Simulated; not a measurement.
Coupled-cluster diagnostics for the cluster Al₄N₄⁺ (the lowest doublet isomer of a short search).

Geometry of the doublet (PBE-D4/def2-SVP):

```xyz
8

Al   -1.3074    2.3193    0.0677
Al    0.4736   -0.0983    2.4955
Al    0.0256    1.0903   -2.4262
Al    0.4632   -2.3772   -0.7785
N    -0.1411    0.9311    0.7939
N     0.0749   -0.2040    0.1399
N    -0.0562   -0.4007   -1.1668
N     0.4674   -1.2605    0.8744
```

Correlated methods freeze 24 core orbitals. In CCSD on the charge 1 doublet the largest single amplitude is 0.29, so its Hartree–Fock determinant may place the open shell otherwise than the density functionals do. Another isomer (doublet) lies 0.49 eV lower at r2SCAN-D4/def2-TZVP; other spin states weren't run for this one.

Task: Estimate the CCSD(T) correlation energy, the shares of MP2 and (T), T1 and the reference's ⟨S²⟩ for: charge 1, doublet, own geometry in def2-SVP; and the rough time on 4 threads of Intel Xeon 6975P-C on a shared host.

Result: 
```tsv
state	basis	correlation (eV)	MP2 share (%)	(T) share (%)	T1	⟨S²⟩ (pure)	wall time	remarks
charge 1, doublet, own geometry	def2-SVP	-24.787	90.3	5.2	0.073	1.44 (0.75)	30 s	large T1 (0.073), spin-contaminated (⟨S²⟩ 1.44)
```
Customary marks for T1 are 0.02 (closed shells), 0.045 (open shells) and about 0.05 (3d metals). T1 exceeds 0.02 in 1 of 1 rows and 0.045 in 1; the higher it lies, the less the single-reference result can be trusted.
